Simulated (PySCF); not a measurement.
Geometry (Å), atoms numbered from 1 in this order:
```xyz
29

Ti    0.008   -0.015   -0.002
C     0.025   -0.040    2.046
Si   -1.651   -0.099    2.874
H     0.635   -0.923    2.318
H     0.577    0.868    2.357
H    -2.399    1.166    2.587
H    -2.463   -1.240    2.342
H    -1.566   -0.257    4.361
C     1.935   -0.023   -0.694
Si    2.954    1.502   -0.325
H     2.408   -0.922   -0.253
H     1.850   -0.182   -1.787
H     2.279    2.727   -0.857
H     3.102    1.669    1.156
H     4.328    1.443   -0.918
C    -0.945    1.676   -0.657
Si   -0.927    1.949   -2.508
H    -1.986    1.602   -0.288
H    -0.449    2.513   -0.128
H     0.479    1.986   -3.020
H    -1.632    0.820   -3.194
H    -1.597    3.225   -2.918
C    -0.986   -1.666   -0.696
Si   -0.424   -3.321   -0.029
H    -2.049   -1.488   -0.443
H    -0.884   -1.638   -1.798
H     1.019   -3.546   -0.367
H    -0.553   -3.357    1.462
H    -1.205   -4.469   -0.589
```

PySCF 2.14.0 with density-fitted response routines calculation with PBE0-D3(BJ)/def2-SVP structure and NMR shieldings at B3LYP/pcSseg-1 (pcSseg-2 on Ti)/GIAO; one computed conformer, non-relativistic, one averaged value for each set of equivalent atoms, no solvent.

Shifts are taken against calculated references (same method and geometry level): ¹³C, ¹H, ²⁹Si against TMS; ⁴⁹Ti against TiCl4.

```tsv
atoms	nucleus	count	δ (ppm)
H6/H7/H8/H13/H14/H15/H20/H21/H22/H27/H28/H29	¹H	12	?
H4/H5/H11/H12/H18/H19/H25/H26	¹H	8	?
Ti1	⁴⁹Ti	1	1266
C2/C9/C16/C23	¹³C	4	79.7
Si3/Si10/Si17/Si24	²⁹Si	4	-75.2
```

**Question.** Estimate the values marked ?.

**Answer.** 
- H6/H7/H8/H13/H14/H15/H20/H21/H22/H27/H28/H29: 4.14 ppm, hydrogen on a silicon bonded to C
- H4/H5/H11/H12/H18/H19/H25/H26: 2.32 ppm, hydrogen on a carbon bonded to Si, Ti

Shifts are as computed, not scaled to solution data. Of 1328 compounds with measured shifts, 309 miss one by over three times the rms of a fit or turn the order of signals round; such compounds aren't used in these exercises. Signals without a measured value on file couldn't be tested in this way.

Time and hardware: the B3LYP/pcSseg-1 Ti:pcSseg-2 NMR shielding run behind this (29 atoms in its input) took 3.3 min on 2 threads of Intel Xeon Platinum 8259CL, with a peak memory of 3.1 GiB. The host was shared, so the time is rough.
